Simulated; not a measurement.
Reaction (formal hydrolysis of a Ge–C bond): `C=[CH][Ge]([F])([F])[F]` + H₂O → `[OH][Ge]([F])([F])[F]` + `C=C`

Gas-phase electronic energies from the program, PBE0-D4/def2-TZVP geometries. CBS: MP2 limit from def2 TZ/QZ plus the TZ coupled-cluster correction, frozen cores. This one scheme is used for every species. DFT in def2-TZVPP. HSE06 is defined as in plane-wave codes. For Ge outer-core shells are correlated without core-valence functions, which leaves a few kJ/mol of doubt a bond. Scalar relativity is left out up to krypton. One conformer a species, not always the lowest.

(1) Is it downhill or uphill in electronic energy at CCSD(T)/CBS, and by how much? (Best estimate.)

(2) What do these levels give: PBE-D4, HSE06-D4, BHLYP-D4, CAM-B3LYP-D4, PBE, PBE0, r2SCANh, CCSD/def2-SVP, CCSD(T)/def2-SVP, MP2/def2-QZVPP, SCS-MP2/def2-QZVPP, CCSD/CBS(def2)? (An estimate is asked.)

Largest T1 diagnostic among the species: 0.013.

Answers

(1) The program gave: Downhill: ΔE = -0.23 eV.

(2) The program gave: PBE-D4 -0.21, HSE06-D4 -0.24, BHLYP-D4 -0.31, CAM-B3LYP-D4 -0.30, PBE -0.25, PBE0 -0.27, r2SCANh -0.32, CCSD/def2-SVP -0.40, CCSD(T)/def2-SVP -0.39, MP2/def2-QZVPP -0.26, SCS-MP2/def2-QZVPP -0.31, CCSD/CBS(def2) -0.25 eV.

The D4 term adds +0.06 eV with B3LYP and +0.03 eV with PBE0; it sums over pairs of atoms, weighted by their polarisabilities, and B3LYP, whose exchange is more repulsive, gets the larger term. From BLYP to BHLYP (50 % exact exchange), in def2-TZVPP and without D4, ΔE moves by −0.05 eV.

B3LYP here is the variant with VWN-RPA as its local correlation; programs differ in this.

Wall times of runs on species here (3 to 9 atoms): PBE-D4/def2-TZVPP single point (4 runs), 0.25 to 2 s each; CAM-B3LYP-D4/def2-TZVPP single point (4 runs), 0.25 to 2.8 s each; PBE0-D4/def2-TZVP relaxation (4 runs), 0.8 to 22 s each; CCSD(T)/def2-TZVPP single point (4 runs), 0.3 s to 3 min each. They ran on 2 to 4 threads of various AMD EPYC, Arm Neoverse and Intel Xeon processors (where recorded). Some hosts were shared with other jobs. The program was a development build.
